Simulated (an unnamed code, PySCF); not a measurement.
In(F)(OH)2(NH3) (FH5InNO2), SMILES N.[OH][In]([OH])[F] (of its parts, which are bonded in the computed structure), neutral, multiplicity 1.

Geometry: r2SCAN-D4/def2-SVP. The structure was generated by enumeration; whether it is a known compound was not checked. The def2 effective core potentials stand for the cores of In; spin–orbit coupling is left out. Other conformers were not sampled.

Vertical ionisation energy (IE) and electron affinity (EA) in eV. Rows of orbital energies are one-electron estimates. Where ΔSCF, EOM or ADC give a negative EA the extra electron is unbound and the value depends on the basis.

```csv
level,IE,EA
"−ε(HOMO), −ε(LUMO), r2SCAN/def2-TZVP (PySCF)",6.75,1.82
"−ε(HOMO), −ε(LUMO), PBE/def2-TZVP (PySCF)",6.38,2.13
"ΔSCF, PBE0/def2-SVPD (unnamed code), final states of multiplicity 2 and 2",10.37,0.06
"ΔSCF, PBE/def2-SVPD (unnamed code), final states of multiplicity 2 and 2",9.80,0.26
```

Problem. What vertical singlet–triplet gap does ΔSCF give with PBE0/def2-SVPD (unnamed code) and with PBE/def2-SVPD (unnamed code)? (Estimate from the structure and the level; the computed values follow.)

Solution. 5.00 and 4.38 eV (triplet above singlet where positive).
